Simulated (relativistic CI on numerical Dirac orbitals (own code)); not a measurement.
# Electric-dipole transitions in Mc107+

These numbers are calculated, not measured: Dirac-Coulomb-Breit CI, KLI orbitals optimised for each configuration, model QED (radiative potential, 1s self-energy scaled to tabulated hydrogen-like ionisation energies up to Z = 110 and extrapolated), unscaled Slater integrals (own radial code, finite nucleus).

Configuration list (outside the closed core 1s2): 2s2.2p4, 2s.2p5, 2p6, 2s2.2p3.3s, 2s2.2p3.3p, 2s2.2p3.3d, 2p5.3s, 2s.2p4.3s, 2p5.3p, 2s2.2p3.4s, 2p5.3d, 2s2.2p3.4p, 2s2.2p2.3s2, 2s.2p4.3p, 2s2.2p3.4d, 2s2.2p3.4f. Levels of other configurations are missing.

```tsv
λ vac (Å)	Lower	Upper	A (s⁻¹)	log gf	S velocity/length
0.3380	2s2.2p4 3P_2 [1]	2s2.2p3.3d 3D°_2 [91]	1.29e+16	0.04	0.99
0.3381	2s2.2p4 3P_2 [1]	2s2.2p3.3d 3F°_3 [90]	1.23e+16	0.17	0.99
0.5054	2s2.2p4 1D_2 [4]	2s2.2p3.3d 3F°_3 [115]	5.55e+15	0.17	0.99
0.5069	2s2.2p4 3P_1 [3]	2s2.2p3.3d 3S°_1 [113]	9.18e+15	0.03	0.99
0.5070	2s2.2p4 1D_2 [4]	2s2.2p3.3d 1D°_2 [114]	1.14e+16	0.34	0.99
0.5070	2s2.2p4 3P_1 [3]	2s2.2p3.3d 3D°_2 [111]	1.10e+16	0.33	0.99
0.5071	2s2.2p4 1D_2 [4]	2s2.2p3.3d 1F°_3 [112]	1.19e+16	0.51	0.99
0.5079	2s2.2p4 3P_2 [1]	2s2.2p3.3d 3D°_3 [21]	1.46e+16	0.60	0.99
0.5083	2s2.2p4 3P_2 [1]	2s2.2p3.3d 3D°_2 [20]	6.44e+15	0.10	0.99
0.5098	2s2.2p4 1S_0 [2]	2s2.2p3.3d 1P°_1 [22]	9.03e+15	0.02	0.99
0.8953	2s2.2p4 3P_2 [1]	2s.2p5 1P°_1 [6]	2.29e+15	-0.08	0.98
0.9067	2s2.2p4 3P_2 [1]	2s.2p5 3P°_2 [5]	1.32e+15	-0.09	0.99
1.4174	2s2.2p3.3p 3D_3 [11]	2s2.2p3.4d 3F°_4 [39]	9.26e+14	0.40	0.99
1.4452	2s2.2p3.3d 3D°_2 [15]	2s2.2p3.4f 3F_3 [43]	1.53e+15	0.53	1.00
1.4463	2s2.2p3.3d 3F°_3 [16]	2s2.2p3.4f 3G_4 [44]	1.90e+15	0.73	1.00
1.5456	2s2.2p3.3d 3F°_4 [19]	2s2.2p3.4f 3G_5 [48]	1.88e+15	0.87	1.00
1.5496	2s2.2p3.3d 3D°_2 [20]	2s2.2p3.4f 3F_3 [49]	1.53e+15	0.59	1.00
1.5541	2s2.2p3.3d 3D°_3 [21]	2s2.2p3.4f 3F_4 [47]	1.68e+15	0.74	1.00
3.1230	2s2.2p3.3s 3P°_2 [7]	2s2.2p3.3p 3D_3 [11]	2.08e+14	0.33	1.02
3.1288	2s2.2p3.3p 3D_2 [9]	2s2.2p3.3d 3F°_3 [16]	1.55e+14	0.20	1.03
```

Terms are leading LS components. Brackets give the number of a level in order of energy, since labels repeat. The list gives strong lines, with weight on those to low levels, among the lowest 200 of 291 levels, so that lines to higher ones, which can be the strongest, are missing. Levels whose partners in the same complex of configurations lie outside the list can be far off, and so can their lines. Rates are taken at the computed energies, electric ones in the length gauge. A velocity-to-length ratio far from 1 marks an uncertain rate.

At this charge energies of transitions that change n are usually good to better than 1 %, and those within a shell (Δn = 0) to a few per cent.

LS names give the leading component of a level, which can be under half, so a name can repeat, a term be missing and a line seem to break the LS rules.

Cost: the calculation behind this took 1.4 s on one thread (processor not recorded).
